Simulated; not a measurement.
Geometry optimisation, RKS BHLYP-D4/STO-3G.

input.yaml

```yaml
crystal:
  periodic: [false, false, false]
  atoms:
    - { symbol: C, position_ang: [-1.16935, 1.56308, -1.69296] }
    - { symbol: Si, position_ang: [0.0458, 0.59691, -1.00777] }
    - { symbol: C, position_ang: [0.80463, -0.55496, 0.30847] }
    - { symbol: "N", position_ang: [-0.11385, -0.81714, 1.42109] }
    - { symbol: H, position_ang: [-1.02076, 2.07748, -2.63281] }
    - { symbol: H, position_ang: [1.07724, -1.53024, -0.11786] }
    - { symbol: H, position_ang: [1.71869, -0.12641, 0.74219] }
    - { symbol: H, position_ang: [-0.96824, -1.25377, 1.09154] }
    - { symbol: H, position_ang: [-0.37417, 0.04506, 1.88811] }
basis:
  gaussian: { orbitals: STO-3G }
hamiltonian:
  xc: { name: BHLYP }
  dispersion: d4
relax:
  f_tol: 0.02
  max_steps: 50
```

Launched with:

```bash
$ dft run input.yaml --threads 1 --pin off --max-ram 2048MiB --backend cpu --events-out ev --progress --plain --runs-dir out
```

Question: Where does it end, and by what steps?

Answer: It converged. Limits of this set-up: minimal basis. After 8 steps the energy has fallen by 1.051 eV; H5 moved furthest, 0.81 Å.

```json
{"step": "0", "energy less start (eV)": "0.0000", "largest force component (eV/Å)": "3.275", "accepted": "yes"}
{"step": "1", "energy less start (eV)": "-0.5914", "largest force component (eV/Å)": "2.169", "accepted": "yes"}
{"step": "2", "energy less start (eV)": "-0.7959", "largest force component (eV/Å)": "1.715", "accepted": "yes"}
{"step": "3", "energy less start (eV)": "-0.9291", "largest force component (eV/Å)": "1.461", "accepted": "yes"}
{"step": "4", "energy less start (eV)": "-1.0326", "largest force component (eV/Å)": "0.331", "accepted": "yes"}
{"step": "5", "energy less start (eV)": "-1.0487", "largest force component (eV/Å)": "0.260", "accepted": "yes"}
{"step": "6", "energy less start (eV)": "-1.0504", "largest force component (eV/Å)": "0.078", "accepted": "yes"}
{"step": "7", "energy less start (eV)": "-1.0508", "largest force component (eV/Å)": "0.034", "accepted": "yes"}
{"step": "8", "energy less start (eV)": "-1.0509", "largest force component (eV/Å)": "0.014", "accepted": "yes"}
```

```xyz
9
Properties=species:S:1:pos:R:3
C -0.852 1.267 -1.439
Si 0.544 0.523 -1.250
C 0.852 -0.563 0.287
N -0.254 -0.674 1.291
H -1.514 1.915 -2.008
H 1.098 -1.579 -0.044
H 1.736 -0.186 0.813
H -1.103 -1.002 0.775
H -0.506 0.300 1.576
```

Whether the end is a true minimum wasn't checked by a vibrational analysis.

Run time: 15 s on 1 thread of Arm Neoverse V1, on a shared host, peak memory 0.12 GiB.
